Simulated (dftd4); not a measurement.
H₄F₄Ga₂N₂, singlet, at a GFN2-xTB geometry (such geometries of metal compounds can be far from the true shape); D4 for pbe0 (dftd4).

The dftd4 input:
```
$ dftd4 mol.xyz --func pbe0 --charge 0 --json dftd4.json --noedisp --property

# file mol.xyz
12

Ga     1.37827249    -0.04472846    -0.00935984
Ga    -1.37827249     0.04472846     0.00935984
N      0.04647022     1.43608524    -0.01979236
H      0.06017003     2.03189541    -0.84967820
H      0.07205032     2.05415564     0.79336359
F      2.25330853    -0.05244563     1.48518667
F      2.23161052    -0.09310143    -1.51564374
N     -0.04647022    -1.43608524     0.01979236
H     -0.07205032    -2.05415564    -0.79336359
H     -0.06017003    -2.03189541     0.84967820
F     -2.23161052     0.09310143     1.51564374
F     -2.25330853     0.05244563    -1.48518667
```

Q: What does dftd4 print? Leave out banner, timings and long lists.

A: 
```
                    ____  _____ _____     ____  _  _
      -------------|  _ \|  ___|_   _|---|  _ \| || |------------
     |             | | | | |_    | | ___ | | | | || |_           |
     |             | |_| |  _|   | ||___|| |_| |__   _|          |
     |             |____/|_|     |_|     |____/   |_|            |
     |             ===================================           |
     |            E. Caldeweyher, S. Ehlert & S. Grimme          |
     |          Mulliken Center for Theoretical Chemistry        |
     |                    University of Bonn                     |
      -----------------------------------------------------------

Rational (Becke-Johnson) damping: pbe0-D4-ATM
---------------------
  s6         1.0000
  s8         1.2007
  s9         1.0000
  a1         0.4009
  a2         5.0293
 alp        16.0000
--------------------

Atomic data, radii in Ångström:
------------------------------------------------------
   Z          R(cov)      r4/r2   hardness         EN
------------------------------------------------------
  31 Ga       1.4933     3.2394     0.3076     1.8100
   7 N        0.9467     1.4350     0.5044     3.0400
   1 H        0.4267     1.0622     0.4726     2.2000
   9 F        0.8533     1.2638     0.6693     3.9800
------------------------------------------------------

Atomic reference systems (in atomic units):
----------------------------------------------------------------------------
   Z        #      CN     q+Z       C6(AA)   #      CN     q+Z       C6(AA)
----------------------------------------------------------------------------
  31 Ga     1  0.0000 31.0000     493.8971   2  0.8882 31.0287     423.7069
            3  1.7872 31.0451     253.8416
   7 N      1  0.0000  7.0000      25.3714   2  0.8583  6.6470      32.5496
            3  1.8399  6.6987      28.5877   4  2.5804  6.1757      42.3910
            5  0.9809  7.0000      18.1534
   1 H      1  0.0000  1.0000       7.6362   2  0.8942  1.0000       3.0374
   9 F      1  0.0000  9.0000       9.7374   2  0.7408  8.7523      11.7796
----------------------------------------------------------------------------

Atomic properties (in atomic units):
----------------------------------------------------------------------------
     #    Z              CN          q      C6(AA)        C8(AA)   alpha(0)
----------------------------------------------------------------------------
     1   31 Ga       3.7437     0.7296    234.2874    26338.1616    33.5192
     2   31 Ga       3.7437     0.7296    234.2874    26338.1616    33.5192
     3    7 N        3.2990    -0.6964     37.4458      826.0845     9.1627
     4    1 H        0.8597     0.2716      0.8045        9.7255     1.4051
     5    1 H        0.8597     0.2716      0.8045        9.7255     1.4051
     6    9 F        0.6935    -0.2881     12.2474      209.5688     4.0327
     7    9 F        0.6935    -0.2881     12.2474      209.5688     4.0327
     8    7 N        3.2990    -0.6964     37.4458      826.0845     9.1627
     9    1 H        0.8597     0.2716      0.8045        9.7255     1.4051
    10    1 H        0.8597     0.2716      0.8045        9.7255     1.4051
    11    9 F        0.6935    -0.2881     12.2474      209.5688     4.0327
    12    9 F        0.6935    -0.2881     12.2474      209.5688     4.0327
----------------------------------------------------------------------------

Molecular properties (in atomic units):
----------------------------------------
 molecular C6                3466.9524
 molecular C8              196718.4361
----------------------------------------

Dispersion energy:      -1.1270980401362E-02 Eh

[Info] JSON dump of results written to 'dftd4.json'
```
